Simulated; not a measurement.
Reaction (ligand exchange at the Sn–O bond): `O[Si](O)(O)[O][Sn]([Cl])([Cl])[Cl]` + tert-butylamine → `CC(C)(C)[NH][Sn]([Cl])([Cl])[Cl]` + orthosilicic acid

Computed with an electronic-structure code on PBE0-D4/def2-TZVP structures; ΔE is electronic, products minus reactants. CCSD(T)/CBS adds triple-zeta CCSD(T) − MP2 to the extrapolated MP2 energy (def2 sets, frozen cores). This one scheme is used for every species. DFT in def2-TZVPP. B3LYP here is the variant with VWN-RPA as its local correlation; programs differ in this. HSE06 is defined as in plane-wave codes. Elements past krypton have def2 core potentials. For Sn outer-core shells are correlated without core-valence functions, which leaves a few kJ/mol of doubt a bond. Each species was taken in one conformer, which may not be the lowest.

`O[Si](O)(O)[O][Sn]([Cl])([Cl])[Cl]`:

Z-matrix (Å, degrees):
```
Si
O 1 1.633
O 1 1.628 2 115.6
Sn 1 3.175 2 74.8 3 -127.3
O 1 1.624 2 107.8 3 119.3
O 1 1.633 2 103.1 3 -119.0
H 2 0.958 1 118.8 3 -84.0
H 3 0.958 1 117.6 2 -77.1
Cl 4 2.289 1 102.0 2 50.6
Cl 4 2.288 1 95.4 2 -62.6
Cl 4 2.289 1 129.4 2 177.3
H 5 0.958 1 117.2 2 -156.5
```

`CC(C)(C)N`:

```xyz
16

C    -0.430    1.448    0.022
C     0.056    0.008    0.120
C     1.337   -0.164   -0.684
C    -1.021   -0.938   -0.415
N     0.380   -0.251    1.524
H     0.333    2.132    0.400
H    -1.339    1.593    0.614
H    -0.660    1.715   -1.012
H     1.710   -1.190   -0.605
H     2.112    0.508   -0.310
H     1.167    0.048   -1.742
H    -0.692   -1.978   -0.340
H    -1.254   -0.734   -1.464
H    -1.946   -0.834    0.161
H     0.700   -1.207    1.635
H    -0.453   -0.156    2.095
```

`CC(C)(C)[NH][Sn]([Cl])([Cl])[Cl]`:

Z-matrix (Å, degrees):
```
C
C 1 1.521
H 1 1.091 2 110.4
H 1 1.092 2 111.0 3 -120.4
H 1 1.096 2 111.5 3 118.4
C 2 1.527 1 110.2 3 -61.9
C 2 1.527 1 109.7 3 59.3
N 2 1.470 1 108.6 3 175.5
H 6 1.093 2 110.9 1 -58.9
H 6 1.094 2 110.6 1 -179.0
H 6 1.093 2 111.0 1 61.3
H 7 1.091 2 110.5 1 58.1
H 7 1.093 2 110.7 1 178.0
H 7 1.093 2 110.6 1 -62.5
Sn 8 1.990 2 123.3 1 43.3
H 8 1.014 2 111.7 1 178.0
Cl 15 2.317 8 117.5 2 37.7
Cl 15 2.300 8 111.6 2 -84.1
Cl 15 2.304 8 105.8 2 158.4
```

`O[Si](O)(O)O`:

Z-matrix (Å, degrees):
```
Si
O 1 1.631
O 1 1.631 2 106.4
O 1 1.631 2 106.4 3 -124.1
O 1 1.631 2 115.9 3 118.0
H 2 0.958 1 116.6 3 -36.8
H 3 0.958 1 116.6 2 160.8
H 4 0.958 1 116.6 2 36.8
H 5 0.958 1 116.6 2 81.2
```

| level | ΔE (kJ/mol) | difference from CCSD(T)/CBS |
| --- | --- | --- |
| LDA (SPW92) | 12.7 | -8.6 |
| PBE-D4 | 19.1 | -2.2 |
| BLYP-D4 | 22.1 | 0.8 |
| r2SCAN-D4 | 25.3 | 4.0 |
| B97M-V | 31.5 | 10.2 |
| PBE0-D4 | 21.1 | -0.2 |
| B3LYP-D4 | 24.2 | 2.9 |
| r2SCANh-D4 | 25.2 | 3.9 |
| r2SCAN0-D4 | 25.1 | 3.8 |
| HSE06-D4 | 21.1 | -0.2 |
| BHLYP-D4 | 28.9 | 7.6 |
| CAM-B3LYP-D4 | 27.3 | 6.0 |
| B2PLYP | 26.6 | 5.3 |
| PBE-QIDH | 21.9 | 0.6 |
| PBE | 23.6 | 2.3 |
| revPBE | 27.7 | 6.4 |
| BLYP | 30.9 | 9.6 |
| r2SCAN | 26.9 | 5.6 |
| PBE0 | 25.2 | 3.9 |
| B3LYP | 31.1 | 9.8 |
| r2SCANh | 26.9 | 5.6 |
| r2SCAN0 | 27.0 | 5.7 |
| HSE06 | 25.0 | 3.7 |
| BHLYP | 34.2 | 12.9 |
| CAM-B3LYP | 31.6 | 10.3 |
| LC-ωPBE | 28.2 | 6.9 |
| HF/def2-SVP | 40.4 | 19.1 |
| MP2/def2-SVP | 24.9 | 3.6 |
| CCSD/def2-SVP | 29.8 | 8.5 |
| CCSD(T)/def2-SVP | 27.6 | 6.3 |
| HF/def2-TZVPP | 43.6 | 22.3 |
| MP2/def2-TZVPP | 14.3 | -7.0 |
| SCS-MP2/def2-TZVPP | 20.9 | -0.4 |
| CCSD/def2-TZVPP | 23.8 | 2.5 |
| CCSD(T)/def2-TZVPP | 20.6 | -0.7 |
| MP2/def2-QZVPP | 15.5 | -5.8 |
| SCS-MP2/def2-QZVPP | 22.1 | 0.8 |
| HF/CBS(def2) | 46.3 | 25.0 |
| MP2/CBS(def2) | 15.0 | -6.3 |
| CCSD/CBS(def2) | 24.5 | 3.2 |
| CCSD(T)/CBS | 21.3 | 0 |

Largest T1 diagnostic among the species: 0.012.

Leaving LDA and LC-ωPBE aside and taking each functional with its dispersion term where it has one, the values, not all of them listed here, spread over 13.2 kJ/mol, from revPBE-D4 to B97M-V. LDA lies −10.9 kJ/mol from PBE without D4. At CCSD(T), def2-SVP lies +6.3 kJ/mol from the extrapolated value and def2-TZVPP −0.7 kJ/mol.

CCSD(T)/CBS has its own doubt, a few kJ/mol and more with outer-core shells, so smaller differences from it don't rank the levels.

Wall times of runs on species here (9 to 19 atoms): BLYP-D4/def2-TZVPP single point (4 runs), 2.9 to 13 s each on 2 to 6 threads, plus one NVIDIA H100 GPU for 2 of the runs; BHLYP-D4/def2-TZVPP single point (4 runs), 3.8 to 15 s each on 2 to 6 threads, plus one NVIDIA H100 GPU for 2 of the runs; HSE06-D4/def2-TZVPP single point, 7 s on 4 threads; CCSD(T)/def2-SVP single point (4 runs), 4 to 10 s each on 2 to 6 threads, plus one NVIDIA H100 GPU for 2 of the runs; MP2/def2-QZVPP single point (3 runs), 9 to 42 s each on 4 to 6 threads, plus one NVIDIA H100 GPU for 2 of the runs; PBE0-D4/def2-TZVP vibrational analysis (3 runs), 2.9 to 5.1 min each on 2 to 5 threads, plus one NVIDIA H100 GPU for one of the runs. The processor was AMD EPYC 7R13 (where recorded). Some hosts and some GPUs were shared, so the times are rough. The program was a development build.
